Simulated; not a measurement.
Bonds to the group Y in cubic cage (HSiO1.5)7(YSiO1.5). All species are isolated molecules in the gas phase. Each species was relaxed from one start; no search for lower structures was made at this level. Strings in code marks are SMILES.

Method: PBE0-D3(BJ)/def2-SVP // PBE-D3(BJ)/def2-SVP. All candidates: neutral, multiplicity 1.

The HOMO comes out as -7.25 eV, the LUMO is 0.21 eV and the HOMO–LUMO gap comes out as 7.46 eV.

### Question
Identify which member has these values.
(A) cubic cage (HSiO1.5)7(methylSiO1.5)
(B) cubic cage (HSiO1.5)7(cyclopentylSiO1.5)
(C) cubic cage (HSiO1.5)7(ethylSiO1.5)
(D) cubic cage (HSiO1.5)7(allylSiO1.5)

### Answer
D, cubic cage (HSiO1.5)7(allylSiO1.5). The others give cubic cage (HSiO1.5)7(methylSiO1.5): -8.84 eV, 0.56 eV, 9.39 eV; cubic cage (HSiO1.5)7(cyclopentylSiO1.5): -8.63 eV, 0.55 eV, 9.18 eV; cubic cage (HSiO1.5)7(ethylSiO1.5): -8.84 eV, 0.51 eV, 9.35 eV
